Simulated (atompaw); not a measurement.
Am (Z = 95): PAW (atompaw) pseudisation with PBEsol, scalar-relativistic reference atom.

```
Element                 : americium (Am)
Generator               : atompaw 4.2.0.5
Type                    : PAW
Functional              : PBEsol
Relativity              : scalar-relativistic
Frozen core             : [Xe] 4f14 5d10 6s2
Valence charge          : 15
Reference configuration : 5f7 6p6 6d0 7s0.5 7p0 (charge +1.5)
Partial waves           : 7s (bound); 7s channel at 0.05 Ry; 6p (bound); 7p (bound, empty); 6d (bound, empty); 6d channel at 1.4 Ry; 5f (bound); 5f channel at 1.3 Ry
Local potential         : vpsmatchnc scheme with l = 4 at 0 Ry, radius 2.30 bohr
Core correction         : smooth core density matched at 2.90 bohr
Augmentation charge     : sinc compensation charge, radius 2.60 bohr; PAW radius 3.00 bohr; waves and projectors: bloechl
```

All-electron outer shells of the reference configuration (PBEsol, scalar-relativistic, ld1.x):

```csv
shell,level (eV),outermost node (bohr),outermost maximum (bohr)
5d,-120.89,0.41,0.75
6s,-60.80,0.73,1.26
6p,-32.78,0.83,1.52
5f,-12.35,0.41,0.96
7s,-11.79,1.65,3.15
6d,-9.84,1.00,2.27
7p,-7.29,2.09,4.25
```

Does the generator finish with these settings?

No. atompaw 4.2.0.5 stopped with "atompaw: The overlap operator has at least one negative eigenvalue!": the overlap operator built from these waves and projectors is not positive definite.

The atompaw run behind this lasted 9.3 s of wall time on one thread (processor not recorded).
